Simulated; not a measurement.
Species: Cu2+. Configuration: [Ne] 3s2 3p5 3d9 4p1 (not the ground configuration). Calculated with a radial shooting solver on a logarithmic mesh with Libxc functionals: scalar-relativistic Kohn-Sham, BLYP, spin-polarised, spherical densities, finite nucleus; open shells are filled with parallel spins first; Fermi nuclear charge, rms radius 3.8823 fm.

Local quantities along the radius. ELF = 1/(1 + alpha^2) is the electron localisation function; alpha = (tau - tau_W)/tau_unif compares the Pauli kinetic energy density with that of the uniform gas (summed over spins); 4 pi r^2 rho is in e/bohr. tau is taken from the large components.

r (bohr)    ELF    alpha  4 pi r^2 rho
0.004458  1.000  0.01921         3.563
0.005805  1.000  0.02114         5.520
0.00762   0.999  0.02426         8.456
0.01      0.999  0.02924         12.54
0.01302   0.999  0.03721         17.64
0.01709   0.997  0.05164         23.74
0.02244   0.994  0.07935         29.78
0.02922   0.982   0.1358         34.06
0.03835   0.931   0.2713         35.22
0.05034   0.732   0.6046         32.70
0.06555   0.398    1.229         28.95
0.08603   0.285    1.584         28.15
0.1129    0.479    1.042         32.98
0.147     0.738   0.5954         39.10
0.193     0.807   0.4897         38.42
0.2533    0.609   0.8011         28.55
0.3299    0.238    1.788         19.33
0.433     0.335    1.409         18.78
0.5638    0.672   0.6986         21.87
0.7401    0.746   0.5843         19.28
0.9714    0.614   0.7922         11.61
1.265     0.323    1.448         5.240
1.66      0.118    2.735         2.015
2.179     0.115    2.769        0.8860
2.838     0.224    1.861        0.4410
3.725     0.200    2.002        0.1593
4.889     0.049    4.394       0.03034
6.366     0.003    18.34      0.002607

On this mesh the ELF has minima near r = 0.086, 0.38, 1.9 bohr, which separate the shells, and maxima near 0.19 (0.81), 0.74 (0.75), 3.3 (0.24).

The run behind this needed 0.18 s (wall time) on one thread of Arm Neoverse V2. The host was shared with other jobs, which can slow a run.
